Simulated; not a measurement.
Reactions of AlBH4S, SMILES `B[S][AlH2]`.

Isolated molecules relaxed with PBE0-D4/def2-TZVP; ΔE leaves out vibrations. CCSD(T)/CBS is the MP2 limit (def2-TZVPP, def2-QZVPP) plus CCSD(T) − MP2 in def2-TZVPP, frozen cores. This one scheme is used for every species. One conformer a species, not always the lowest.

(1) Order these by ΔE at CCSD(T)/CBS, lowest first. (Estimate.)
A. `B[S][AlH2]` + `[CH3][AlH2]` → `[AlH2][CH2][AlH2]` + `BS`
B. `B[S][AlH2]` + `CC1=CS1` → `BC1=C(C)S1` + `[AlH2][SH]`
C. `B[S][AlH2]` + `N=C(F)S` → `B/N=C(/F)S` + `[AlH2][SH]`
D. `B[S][AlH2]` + `N[Si]1(Cl)CO1` → `[AlH2][NH][Si]1(Cl)CO1` + `BS`
E. `B[S][AlH2]` + `C=N` → `C=[N][AlH2]` + `BS`
F. `B[S][AlH2]` + `OBS` → `BB(O)S` + `[AlH2][SH]`
G. `B[S][AlH2]` + `NCCN` → `BNCCN` + `[AlH2][SH]`
H. `B[S][AlH2]` + `FC[SiH2][SiH3]` → `BC(F)[SiH2][SiH3]` + `[AlH2][SH]`

Largest T1 diagnostic: 0.018, for `BC1=C(C)S1`.

Results:

(1) G (-19.2 kcal/mol), C (-6.9 kcal/mol), D (-0.7 kcal/mol), B (+2.4 kcal/mol), E (+6.1 kcal/mol), H (+15.6 kcal/mol), A (+18.6 kcal/mol), F (+25.9 kcal/mol).

Wall times of runs on species here (5 to 14 atoms): PBE0-D4/def2-TZVPP single point (19 runs), 0.55 to 5.5 s each; PBE0-D4/def2-TZVP vibrational analysis (14 runs), 8 s to 3.8 min each. They ran on 2 to 4 threads of various AMD EPYC, Arm Neoverse and Intel Xeon processors (where recorded). Some hosts were shared, and the program was a development build.
